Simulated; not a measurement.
Ag(pzH)I (C₃H₄AgIN₂). Charge 0, multiplicity 1. Geometry PBE-D4/def2-SVP; atoms count from 1.

Cartesian coordinates in Å:
```
Ag -1.6677 -2.0693 0.2621
C 0.9923 -0.4464 -0.4328
C 1.5153 0.8653 -0.4061
C 0.4824 1.6533 0.0985
I -3.3945 -3.9505 0.5744
N -0.2732 -0.4606 0.0238
N -0.5611 0.8180 0.3391
H 1.4648 -1.3802 -0.7582
H 2.5119 1.1960 -0.7130
H 0.4140 2.7277 0.3004
H -1.4843 1.0468 0.7116
```

In the def2 sets Ag, I take a core potential; there is no spin–orbit coupling. Another isomer (singlet) lies 0.19 eV lower at PBE0-D4/def2-TZVP; other spin states weren't run for this one.

(1) Estimate the Mulliken populations from the PBE0/def2-TZVP orbitals of the program.

(2) And the Mayer bond orders between heavy atoms (over 0.3)?

## Answers

(1) 
| atom | charge (e) | d electrons |
| --- | --- | --- |
| Ag1 | 0.14 | 9.88 |
| C2 | -0.09 | – |
| C3 | -0.13 | – |
| C4 | -0.08 | – |
| I5 | -0.41 | – |
| N6 | -0.11 | – |
| N7 | -0.09 | – |
| H8 | 0.16 | – |
| H9 | 0.16 | – |
| H10 | 0.17 | – |
| H11 | 0.28 | – |
Mulliken values depend strongly on the basis.

(2) Ag1–I5 1.01 (2.57 Å); Ag1–N6 0.40 (2.14 Å); C2–C3 1.39 (1.41 Å); C2–N6 1.50 (1.35 Å); C3–C4 1.52 (1.39 Å); C4–N7 1.30 (1.36 Å); N6–N7 1.10 (1.35 Å).
